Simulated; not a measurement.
Calculated with an electronic-structure code (gas phase, PBE0-D4/def2-TZVP geometries, no zero-point term in ΔE). CCSD(T)/CBS adds triple-zeta CCSD(T) − MP2 to the extrapolated MP2 energy (def2 sets, frozen cores). Functionals use def2-TZVPP. B3LYP here is the variant with VWN-RPA as its local correlation; programs differ in this. For Ga outer-core shells are correlated without core-valence functions, which leaves a few kJ/mol of doubt a bond. Scalar relativity is left out up to krypton. One conformer a species, not always the lowest.

Consider the ligand exchange at the Si–C bond: `COC(=O)[SiH3]` + `[OH][GaH][SH]` → `[OH][GaH][S][SiH3]` + `COC=O`.

CCSD(T)/CBS gives -18.7 kcal/mol.

Another level gave -19.1 kcal/mol. Which?
A. B3LYP/def2-TZVPP
B. ωB97X-V/def2-TZVPP
C. SCS-MP2/def2-TZVPP
D. BLYP/def2-TZVPP

C. SCS-MP2/def2-TZVPP -19.1, ωB97X-V -18.2, B3LYP -16.6, BLYP -15.1 kcal/mol.

What do rigid-rotor, harmonic-oscillator terms from PBE0-D4/def2-TZVP frequencies (298.15 K, 1 bar) make of the CCSD(T)/CBS value? (An estimate is asked.)

The calculation gave: ΔZPE = +2.3 kcal/mol, ΔH = -16.7 kcal/mol, ΔS = -12 J/(mol·K), ΔG = -15.8 kcal/mol. Modes under 50 cm⁻¹ make the entropy rough.

Largest T1 diagnostic among the species: 0.016.

The D4 term adds −1.2 kcal/mol with B3LYP and −0.6 kcal/mol with PBE0; it sums over pairs of atoms, weighted by their polarisabilities, and B3LYP, whose exchange is more repulsive, gets the larger term. Leaving LDA and LC-ωPBE aside and taking each functional with its dispersion term where it has one, the values, not all of them listed here, spread over 3.3 kcal/mol, from BHLYP-D4 to BLYP-D4.

CCSD(T)/CBS has its own doubt, a few kJ/mol and more with outer-core shells, so smaller differences from it don't rank the levels.

Wall times of runs on species here (6 to 11 atoms): BLYP-D4/def2-TZVPP single point (4 runs), 1 to 2.6 s each; BHLYP-D4/def2-TZVPP single point (4 runs), 1.5 to 4.1 s each; PBE0-D4/def2-TZVP relaxation (4 runs), 12 to 35 s each; PBE0-D4/def2-TZVP vibrational analysis (4 runs), 51 s to 2.2 min each. They ran on 2 to 4 threads of Arm Neoverse V1 or Intel Xeon 6975P-C (where recorded). Some hosts were shared, so the times are rough. The program was a development build.
